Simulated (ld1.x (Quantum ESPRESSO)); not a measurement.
## Ag (Z = 47) ultrasoft: all-electron and pseudo phase curves

```
Element                 : silver
Generator               : ld1.x (Quantum ESPRESSO) 7.5
Type                    : ultrasoft
Functional              : PBE
Relativity              : scalar-relativistic
Frozen core             : [Ar] 3d10
Valence charge          : 19
Reference configuration : 4s2 4p6 4d10 5s0.5 5p0 (charge +0.5)
Partial waves           : 4s (bound): rcut 1.20, rcutus 1.45 bohr; 5s (bound): rcut 1.20, rcutus 1.45 bohr; 4p (bound): rcut 1.35, rcutus 1.50 bohr; 5p (bound, empty): rcut 1.35, rcutus 1.50 bohr; 4d (bound): rcut 1.70, rcutus 2.20 bohr; 4d channel at -0.1 Ry: rcut 1.70, rcutus 2.20 bohr
Local potential         : all-electron potential smoothed inside 1.30 bohr (lloc = -1)
Core correction         : Bessel-smoothed model core inside 1.00 bohr
Augmentation charge     : built from norm-conserving waves at rcut, not smoothed further
```

The phase is arctan(r·u′/u) with u = r·R(r), unwrapped; energies in Ry, scanned from -9 to 5 Ry. A pole is an energy at which the radial function vanishes at the test radius. The pseudo phase is shifted by a multiple of π to meet the all-electron one at the reference energy, and phase errors are pseudo minus all-electron; the curves can meet again beyond the range given. Levels narrower than the energy grid can be missing from the lists of poles.

```json
{"channel": "s", "radius (bohr)": "2.41", "reference energy (Ry)": "-0.57", "poles, all-electron": "-7.25, 2.33", "poles, pseudo": "-7.28, -4.34, 3.60", "unbroken range about the reference energy with phases within 0.05 rad": "not even at the reference energy", "phase error 1 Ry above the reference energy (rad)": "+0.473"}
{"channel": "p", "radius (bohr)": "2.41", "reference energy (Ry)": "-0.25", "poles, all-electron": "-4.54, 3.75", "poles, pseudo": "-4.58, -2.41", "unbroken range about the reference energy with phases within 0.05 rad": "not even at the reference energy", "phase error 1 Ry above the reference energy (rad)": "+0.906"}
{"channel": "d", "radius (bohr)": "2.41", "reference energy (Ry)": "-0.84", "poles, all-electron": "-0.51", "poles, pseudo": "-0.65, -0.52", "unbroken range about the reference energy with phases within 0.05 rad": "not even at the reference energy", "phase error 1 Ry above the reference energy (rad)": "-3.145"}
```

A Bessel basis up to 400 Ry misses an occupied level by 1.91 Ry, so cutoffs and ghosts were not judged. Its overlap operator is not positive definite in a basis up to 400 Ry (lowest eigenvalue d -0.13), so the file is unfit for use: the generalised eigenproblem breaks down once the basis is large enough, and its test numbers describe a broken file. The potential misses its own reference levels by up to 1.5 eV, so it is not fit for use.

Phases in the s channel:

```
E (Ry)  all-electron  pseudo
 -9.00         1.419   4.561
 -8.76         1.417   4.558
 -8.52         1.413   4.554
 -8.28         1.410   4.551
 -8.04         1.405   4.546
 -7.80         1.399   4.540
 -7.56         1.388   4.526
 -7.32         1.242   2.442
 -7.08        -1.718   1.419
 -6.84        -1.735   1.405
 -6.60        -1.742   1.397
 -6.36        -1.748   1.391
 -6.12        -1.754   1.385
 -5.88        -1.760   1.379
 -5.64        -1.765   1.372
 -5.40        -1.771   1.364
 -5.16        -1.778   1.355
 -4.92        -1.785   1.341
 -4.68        -1.792   1.316
 -4.44        -1.801   1.093
 -4.20        -1.810  -1.740
 -3.96        -1.820  -1.782
 -3.72        -1.832  -1.802
 -3.48        -1.845  -1.817
 -3.24        -1.861  -1.833
 -3.00        -1.879  -1.849
 -2.76        -1.900  -1.867
 -2.52        -1.926  -1.887
 -2.28        -1.958  -1.911
 -2.04        -1.998  -1.939
 -1.80        -2.051  -1.974
 -1.56        -2.124  -2.018
 -1.32        -2.228  -2.075
 -1.08        -2.385  -2.151
 -0.84        -2.636  -2.259
 -0.60        -3.024  -2.416
 -0.36        -3.499  -2.654
 -0.12        -3.895  -3.000
  0.12        -4.154  -3.418
  0.36        -4.316  -3.790
  0.60        -4.424  -4.052
  0.84        -4.499  -4.226
  1.08        -4.555  -4.343
  1.32        -4.598  -4.426
  1.56        -4.633  -4.488
  1.80        -4.661  -4.535
  2.04        -4.686  -4.573
  2.28        -4.708  -4.604
  2.52        -4.728  -4.630
  2.76        -4.746  -4.652
  3.00        -4.763  -4.672
  3.24        -4.780  -4.689
  3.48        -4.796  -4.705
  3.72        -4.813  -4.720
  3.96        -4.830  -4.733
  4.20        -4.848  -4.746
  4.44        -4.868  -4.759
  4.68        -4.890  -4.771
  4.92        -4.915  -4.784
```

The run behind this needed 2.1 s of wall time on one thread (processor not recorded).
